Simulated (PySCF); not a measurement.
Compound: C5H12FN.
Atom-mapped SMILES: `[CH3:1][CH2:2][NH:3][C@@H:4]([CH3:5])[CH2:6][F:7]` (hydrogens: H8, H9, H10 on C1; H11, H12 on C2; H13 on N3; H14 on C4; H15, H16, H17 on C5; H18, H19 on C6)

Structure used (PBE0-D3(BJ)/def2-SVP), in Å, numbered top down from 1:
```
atom  x, y, z in Å
C1     2.743    0.314    0.810
C2     1.526    0.488   -0.079
N3     0.318    0.100    0.616
C4    -0.923    0.273   -0.110
C5    -1.170   -0.727   -1.235
C6    -2.051    0.255    0.909
F7    -3.260    0.489    0.300
H8     2.893   -0.745    1.076
H9     3.657    0.659    0.304
H10    2.621    0.881    1.744
H11    1.425    1.550   -0.362
H12    1.687   -0.064   -1.030
H13    0.399   -0.864    0.938
H14   -0.906    1.290   -0.542
H15   -1.146   -1.759   -0.844
H16   -0.409   -0.644   -2.024
H17   -2.157   -0.563   -1.690
H18   -2.100   -0.729    1.411
H19   -1.872    1.027    1.674
```

Computed, not measured: PySCF, PBE0-D3(BJ)/def2-SVP geometry optimisation, gas phase.

Masses are those of the commonest isotopes; rigid-rotor values at the optimised geometry. The values belong to one conformer with, in the numbering `[CH3:1][CH2:2][NH:3][C@@H:4]([CH3:5])[CH2:6][F:7]`, C1–C2–N3–C4 177°, C2–N3–C4–C5 73°, N3–C4–C6–F7 177°.

What are A, B and C (cm⁻¹)?

Ia = 83.69, Ib = 440.07, Ic = 490.45 u·Å²; 505379 MHz·u·Å²/I gives 6039, 1148 and 1030 MHz, that is A = 0.20143, B = 0.03831, C = 0.03437 cm⁻¹.

What kind of rotor is it?

A near-prolate asymmetric top. Ray's parameter κ = (2B − A − C)/(A − C) = -0.953; −1 is the prolate and +1 the oblate limit.

Is it planar, by Δ = Ic − Ia − Ib?

Not planar: Δ = Ic − Ia − Ib = -33.31 u·Å². For a rigid frame Δ = −2 Σ m c², so Σ m c² = 16.66 u·Å² lies off the ab plane: 10.94 from hydrogen and 5.72 from heavier atoms. The atom farthest from that plane is 1.50 Å away.

Where do the levels up to J = 5 lie, in MHz?

Above 0(0,0):
J = 1: 1(0,1) 2179, 1(1,1) 7069, 1(1,0) 7187
J = 2: 2(0,2) 6534, 2(1,2) 11309, 2(1,1) 11663, 2(2,1) 26333, 2(2,0) 26336
J = 3: 3(0,3) 13062, 3(1,3) 17667, 3(1,2) 18375, 3(2,2) 32870, 3(2,1) 32880, 3(3,1) 57617, 3(3,0) 57617
J = 4: 4(0,4) 21757, 4(1,4) 26142, 4(1,3) 27322, 4(2,3) 41584, 4(2,2) 41615, 4(3,2) 66337, 4(3,1) 66337, 4(4,1) 100978, 4(4,0) 100978
J = 5: 5(0,5) 32609, 5(1,5) 36733, 5(1,4) 38501, 5(2,4) 52473, 5(2,3) 52547, 5(3,3) 77238, 5(3,2) 77239, 5(4,2) 111877, 5(4,1) 111877, 5(5,1) 156415, 5(5,0) 156415
The levels of one J sum to (2J + 1)J(J + 1)(A + B + C)/3.

Which types of transition are allowed, and where do some lines up to J = 4 fall?

The dipole components are |μa| = 1.73 D, |μb| = 0.55 D, |μc| = 0.67 D. Intensities carry the squares of the components, which stand as 1.00 : 0.10 : 0.15 (a : b : c). Some of the stronger lines:

| type | branch | J(Ka,Kc) | MHz | lower level (cm⁻¹) |
| --- | --- | --- | --- | --- |
| a | Q | 3(1,2) ← 3(1,3) | 708 | 0.589 |
| b | Q | 4(1,3) ← 4(0,4) | 5565 | 0.726 |
| a | R | 3(1,2) ← 2(1,1) | 6712 | 0.389 |
| c | R | 1(1,0) ← 0(0,0) | 7187 | 0.000 |
| a | R | 4(2,2) ← 3(2,1) | 8735 | 1.097 |
| b | R | 2(1,2) ← 1(0,1) | 9130 | 0.073 |
| b | R | 3(1,3) ← 2(0,2) | 11133 | 0.218 |
| c | R | 4(1,3) ← 3(0,3) | 14259 | 0.436 |
| b | Q | 2(2,1) ← 2(1,2) | 15025 | 0.377 |
| c | Q | 4(3,2) ← 4(2,2) | 24722 | 1.388 |
| c | Q | 3(3,1) ← 3(2,1) | 24737 | 1.097 |
| b | Q | 3(3,0) ← 3(2,1) | 24737 | 1.097 |
| b | Q | 4(3,2) ← 4(2,3) | 24753 | 1.387 |
| b | R | 3(3,1) ← 2(2,0) | 31282 | 0.878 |
| b | R | 4(3,1) ← 3(2,2) | 33467 | 1.096 |
| b | Q | 4(4,1) ← 4(3,2) | 34641 | 2.213 |
| c | R | 4(4,0) ← 3(3,0) | 43360 | 1.922 |

No frequency check. These are rigid-rotor constants of the computed structure; measured ground-state constants (B0) also hold zero-point vibration. A rigid rotor knows nothing of inversion at nitrogen or internal rotation, which can split or shift real lines. Quadrupole hyperfine structure (14N) is left out.

Cost: the PBE0-D3(BJ)/def2-SVP geometry optimisation behind this (19 atoms in its input) took 45 s of wall time on one thread of Arm Neoverse V1, with a peak memory of 0.64 GiB. The host was shared, so the time is rough.
